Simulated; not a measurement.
Consider the ligand exchange at the Si–C bond: `C#CC([SiH3])[SiH3]` + `O[SiH](F)F` → `F[SiH](F)O[SiH3]` + `C#CC[SiH3]`.

Calculated with an electronic-structure code (gas phase, PBE0-D4/def2-TZVP geometries, no zero-point term in ΔE). CCSD(T)/CBS adds triple-zeta CCSD(T) − MP2 to the extrapolated MP2 energy (def2 sets, frozen cores). Functionals use def2-TZVPP. Each species was taken in one conformer, which may not be the lowest.

`C#CC([SiH3])[SiH3]`:

```xyz
13

C    -0.742    2.441    0.475
C    -0.560    1.252    0.486
C    -0.301   -0.165    0.443
Si   -0.953   -0.887   -1.180
Si    1.551   -0.486    0.669
H    -0.913    3.491    0.478
H    -0.822   -0.678    1.261
H    -2.408   -0.617   -1.303
H    -0.719   -2.356   -1.186
H    -0.230   -0.267   -2.318
H     2.297    0.133   -0.455
H     2.010    0.094    1.955
H     1.791   -1.954    0.673
```

`O[SiH](F)F`:

Z-matrix (Å, degrees):
```
Si
F 1 1.584
F 1 1.584 2 105.5
O 1 1.614 2 111.2 3 -120.7
H 1 1.463 2 110.2 3 118.9
H 4 0.958 1 120.9 2 58.5
```

`F[SiH](F)O[SiH3]`:

Z-matrix (Å, degrees):
```
Si
F 1 1.582
O 1 1.599 2 110.0
F 1 1.582 2 106.6 3 119.3
H 1 1.464 2 109.5 3 -122.4
Si 3 1.645 1 153.2 2 58.6
H 6 1.483 3 109.5 1 60.1
H 6 1.483 3 109.5 1 -60.5
H 6 1.481 3 107.6 1 179.8
```

`C#CC[SiH3]`:

Cartesian coordinates in Å:
```
C 1.784 1.338 -0.810
C 0.955 0.890 -0.065
C -0.062 0.311 0.783
Si -1.014 -1.043 -0.135
H 2.524 1.744 -1.458
H 0.386 -0.123 1.683
H -0.771 1.076 1.115
H -0.080 -2.118 -0.551
H -1.675 -0.465 -1.332
H -2.048 -1.611 0.772
```

**Question.** Is it downhill or uphill in electronic energy at CCSD(T)/CBS, and by how much? (Best estimate.)

**Answer.** Computed: Downhill: ΔE = -23.5 kcal/mol.

**Question.** What do these levels give: r2SCAN-D4, ωB97X-V, r2SCAN, SCS-MP2/def2-TZVPP, MP2/CBS(def2), CCSD/CBS(def2)? (Best estimate.)

**Answer.** The program gave: r2SCAN-D4 -23.0, ωB97X-V -23.7, r2SCAN -23.3, SCS-MP2/def2-TZVPP -24.6, MP2/CBS(def2) -22.9, CCSD/CBS(def2) -24.8 kcal/mol.

Largest T1 diagnostic among the species: 0.012.

In def2-TZVPP, CCSD(T) changes the Hartree–Fock value by +7.5 kcal/mol (the triples alone add +1.2 kcal/mol) and MP2 changes it by +8.1 kcal/mol. The D4 term adds +1.7 kcal/mol with B3LYP and +0.9 kcal/mol with PBE0; it sums over pairs of atoms, weighted by their polarisabilities, and B3LYP, whose exchange is more repulsive, gets the larger term. From PBE to PBE0 (25 % exact exchange), in def2-TZVPP and without D4, ΔE moves by −1.3 kcal/mol.

B3LYP here is the variant with VWN-RPA as its local correlation; programs differ in this.

Wall times of runs on species here (6 to 13 atoms): PBE0-D4/def2-TZVPP single point (4 runs), 2.1 to 4.1 s each; r2SCAN-D4/def2-TZVPP single point (4 runs), 2.8 to 6.5 s each; wB97X-V/def2-TZVPP single point (4 runs), 4.4 to 11 s each; PBE0-D4/def2-TZVP relaxation (4 runs), 17 to 30 s each; CCSD(T)/def2-TZVPP single point (4 runs), 24 s to 3.4 min each; PBE0-D4/def2-TZVP vibrational analysis (3 runs), 49 s to 2.1 min each. They ran on 2 to 4 threads of various AMD EPYC, Arm Neoverse and Intel Xeon processors (where recorded). Some hosts were shared, so the times are rough. The program was a development build.
